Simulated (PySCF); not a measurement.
## Structure elucidation problem

Molecular formula: C$_{5}$H$_{7}$F$_{3}$N$_{2}$. Simulated spectra:

$^{1}$H NMR (600 MHz, computed): δ 5.16 (br s, 1H), 4.15 (m, 1H), 3.43 (m, 1H), 3.23 (m, 1H), 1.33 (d, 3H).

$^{13}$C{$^{1}$H} NMR (computed): δ 140.6, 132.0, 58.0, 41.8, 22.0.

PySCF 2.14.0 with density-fitted response routines calculation with GFN2-xTB structure and NMR shieldings at PBE0/pcSseg-1/GIAO; single conformer, one averaged value for each set of equivalent atoms, non-relativistic Hamiltonian, isolated molecule.

References, each an isolated molecule treated in the same way: $^{1}$H and $^{13}$C vs TMS.

Choose the structure that fits.
A. C=N/N=C(\CC)C(F)(F)F
B. C[C@@H]1CNN=C1C(F)(F)F
C. C=C/C=N\NCC(F)(F)F
D. CC(C)=N/N=C/C(F)(F)F

Results:

B. 

1. The formula gives 2 degrees of unsaturation (1 ring in the answer).
2. 5 carbon signals for 5 carbons: no two carbons are equivalent.
3. Carbon types of the structure: 2 × C, 1 × CH, 1 × CH2, 1 × CH3, leaving 1 H on heteroatoms.
4. δC 140.6: C=N carbon.
5. δC 132.0: CF3 carbon; 3 electronegative neighbours deshield it.
6. δC 58.0: sp3 CH2 bonded to N; the inductive effect lowers its shielding.
7. δC 22.0: methyl carbon; aliphatic region, no heteroatom directly attached.
8. δH 4.15, 3.23: hydrogen on an sp3 CH2 bonded to N; its carbon carries N, which withdraws density.

The others: C=C/C=N\NCC(F)(F)F would give 5 signals for carbon-bound and other non-exchanging H, not 4; C=N/N=C(\CC)C(F)(F)F has carbons computed at 130.8, 125.8, 112.6, 24.7, 19.2, with a different DEPT pattern; CC(C)=N/N=C/C(F)(F)F would give 3 signals for carbon-bound and other non-exchanging H, not 4.

The OH or NH signal is concentration- and solvent-dependent in practice; the value given is the gas-phase one. Splittings by $^{19}$F in the carbon and heteronuclear signals aren't shown, as no couplings were computed. Shifts are as computed. Against solution values, carbons near 30 ppm lie about +3 ppm off and those near 130 ppm about +5 ppm. Of 1211 compounds with measured shifts, 218 miss one by over three times the rms of a fit or turn the order of signals round; such compounds aren't used in these exercises. Multiplicities follow the n + 1 count of equivalent neighbours, as no J values were calculated; m marks all less simple cases, F and P coupling included.

Cost: 4 timed runs behind this (PBE0/pcSseg-1 NMR shielding; inputs of 17 atoms) took 34 s to 2 min of wall time each, on one thread of Arm Neoverse V1 or Arm Neoverse V2 (where recorded). Some hosts were shared with other jobs.
